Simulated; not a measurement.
All-electron atom: Lr in [Hg] 5f14 6p5 7s2 7p1 6d1 (not the ground configuration).

All-electron calculation, Dirac Kohn-Sham, exchange-only PBE, spin-unpolarised, spherical densities, finite nucleus; open shells are shared between the two j in proportion to 2j + 1; Fermi nuclear charge, rms radius 5.95 fm (estimated from 0.836 A^(1/3) + 0.57 fm). Program: a radial shooting solver on a logarithmic mesh with Libxc functionals.

Energy parts (eV):
total: -1026377.68
kinetic: 1350993.49
electron-nucleus: -2737043.57
Hartree: 375657.66
exchange: -15985.25

Orbitals (lengths in bohr, moments of r in powers of bohr; r(max) is where P^2 peaks; r(90%) holds 90 % of the orbital's charge):
1s1/2: occ. 2; eigenvalue (eV) -153258.1; <r^2> 0.0001871; <r^4> 1.047e-07; r(90%) 0.0215; r(max) 0.006496
2s1/2: occ. 2; eigenvalue (eV) -29943.76; <r^2> 0.002700; <r^4> 0.00001331; r(90%) 0.0753; r(max) 0.04045
2p1/2: occ. 2; eigenvalue (eV) -29046.51; <r^2> 0.001800; <r^4> 7.270e-06; r(90%) 0.0643; r(max) 0.02771
2p3/2: occ. 4; eigenvalue (eV) -22216.17; <r^2> 0.002952; <r^4> 0.00001720; r(90%) 0.0801; r(max) 0.03820
3s1/2: occ. 2; eigenvalue (eV) -7822.376; <r^2> 0.01760; <r^4> 0.0004737; r(90%) 0.183; r(max) 0.1151
3p1/2: occ. 2; eigenvalue (eV) -7398.040; <r^2> 0.01557; <r^4> 0.0003909; r(90%) 0.175; r(max) 0.1056
3p3/2: occ. 4; eigenvalue (eV) -5778.587; <r^2> 0.02156; <r^4> 0.0007287; r(90%) 0.204; r(max) 0.1261
3d3/2: occ. 4; eigenvalue (eV) -5112.175; <r^2> 0.01594; <r^4> 0.0004474; r(90%) 0.181; r(max) 0.09606
3d5/2: occ. 6; eigenvalue (eV) -4808.619; <r^2> 0.01750; <r^4> 0.0005293; r(90%) 0.189; r(max) 0.1013
4s1/2: occ. 2; eigenvalue (eV) -2120.608; <r^2> 0.07985; <r^4> 0.009121; r(90%) 0.381; r(max) 0.2550
4p1/2: occ. 2; eigenvalue (eV) -1920.005; <r^2> 0.07835; <r^4> 0.008987; r(90%) 0.380; r(max) 0.2498
4p3/2: occ. 4; eigenvalue (eV) -1474.602; <r^2> 0.1035; <r^4> 0.01552; r(90%) 0.435; r(max) 0.2882
4d3/2: occ. 4; eigenvalue (eV) -1159.120; <r^2> 0.1000; <r^4> 0.01527; r(90%) 0.435; r(max) 0.2746
4d5/2: occ. 6; eigenvalue (eV) -1081.513; <r^2> 0.1075; <r^4> 0.01758; r(90%) 0.451; r(max) 0.2850
4f5/2: occ. 6; eigenvalue (eV) -665.7715; <r^2> 0.09572; <r^4> 0.01575; r(90%) 0.440; r(max) 0.2364
4f7/2: occ. 8; eigenvalue (eV) -643.8366; <r^2> 0.09913; <r^4> 0.01683; r(90%) 0.447; r(max) 0.2408
5s1/2: occ. 2; eigenvalue (eV) -499.1568; <r^2> 0.3216; <r^4> 0.1443; r(90%) 0.755; r(max) 0.5156
5p1/2: occ. 2; eigenvalue (eV) -414.4169; <r^2> 0.3401; <r^4> 0.1640; r(90%) 0.781; r(max) 0.5243
5p3/2: occ. 4; eigenvalue (eV) -296.0765; <r^2> 0.4501; <r^4> 0.2880; r(90%) 0.899; r(max) 0.5999
5d3/2: occ. 4; eigenvalue (eV) -172.2971; <r^2> 0.5358; <r^4> 0.4296; r(90%) 0.996; r(max) 0.6308
5d5/2: occ. 6; eigenvalue (eV) -154.9799; <r^2> 0.5802; <r^4> 0.5052; r(90%) 1.04; r(max) 0.6541
6s1/2: occ. 2; eigenvalue (eV) -74.6318; <r^2> 1.535; <r^4> 3.390; r(90%) 1.67; r(max) 1.073
6p1/2: occ. 1.66667; eigenvalue (eV) -48.5808; <r^2> 1.882; <r^4> 5.284; r(90%) 1.86; r(max) 1.154
6p3/2: occ. 3.33333; eigenvalue (eV) -29.7134; <r^2> 2.771; <r^4> 11.71; r(90%) 2.27; r(max) 1.371
5f5/2: occ. 6; eigenvalue (eV) -17.5662; <r^2> 1.132; <r^4> 2.635; r(90%) 1.53; r(max) 0.7556
5f7/2: occ. 8; eigenvalue (eV) -14.8819; <r^2> 1.216; <r^4> 3.126; r(90%) 1.59; r(max) 0.7720
7s1/2: occ. 2; eigenvalue (eV) -6.4805; <r^2> 11.90; <r^4> 223.2; r(90%) 4.76; r(max) 2.759
6d3/2: occ. 0.4; eigenvalue (eV) -3.8883; <r^2> 7.734; <r^4> 121.9; r(90%) 4.02; r(max) 1.881
6d5/2: occ. 0.6; eigenvalue (eV) -2.9489; <r^2> 9.398; <r^4> 187.7; r(90%) 4.46; r(max) 2.019
7p1/2: occ. 0.333333; eigenvalue (eV) -2.4542; <r^2> 22.16; <r^4> 867.5; r(90%) 6.67; r(max) 3.472
7p3/2: occ. 0.666667; eigenvalue (eV) -1.3393; <r^2> 39.28; <r^4> 2785; r(90%) 8.98; r(max) 4.478

The highest occupied level is 7p3/2 at -1.339 eV. The electron density at the nucleus is 1.574e+07 e/bohr^3. Summed over all electrons, <r^2> = 110.3 bohr^2, which gives a Langevin (diamagnetic) susceptibility term of -87.4 x 10^-6 cm^3/mol. The density falls to 0.001 e/bohr^3 at r = 5.26 bohr.

Cost: the calculation behind this took 0.33 s (wall time) on one thread (processor not recorded).
